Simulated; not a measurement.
Results of a calculation; reference values are marked as such.
The mean radii <r> (bohr) of the occupied orbitals of an atom or ion are listed with their occupations. Code: a radial shooting solver on a logarithmic mesh with Libxc functionals. Model: scalar-relativistic Kohn-Sham, AM05, spin-polarised, spherical densities, finite nucleus; Fermi nuclear charge, rms radius of each element as measured or else 0.836 A^(1/3) + 0.57 fm.

orbital  occ.      <r>
1s down     1  0.01124
1s up       1  0.01124
2s up       1  0.04715
2s down     1  0.04715
2p up       3  0.04578
2p down     3  0.04578
3s up       1   0.1222
3s down     1   0.1222
3p up       3   0.1295
3p down     3   0.1295
3d up       5   0.1187
3d down     5   0.1187
4s up       1   0.2616
4s down     1   0.2616
4p up       3   0.2877
4p down     3   0.2876
4d up       5   0.2969
4d down     5   0.2968
4f up       7   0.2848
4f down     7   0.2847
5s up       1   0.5236
5s down     1   0.5229
5p up       3   0.5955
5p down     3   0.5948
5d up       5   0.6754
5d down     5   0.6750
6s up       1    1.062
6s down     1    1.068
5f up       7   0.8289
6p up       3    1.256
5f down     2   0.8333
6p down     3    1.265

Name the element and its charge. Open shells, if any, are filled with parallel spins first.

Answer. Z = 104, rutherfordium, charge +9: Rf9+ in [Rn] 5f9. The 1s radius gives Z: for a bare nucleus <r> = (2 gamma + 1)/(2Z) with gamma = sqrt(1 - (Z/c)^2), 0.01107 bohr for Z = 104, and screening makes it slightly larger (0.01124 here). The occupations add up to 95, and the charge is Z minus that.

The calculation behind this took 0.42 s on one thread (processor not recorded).
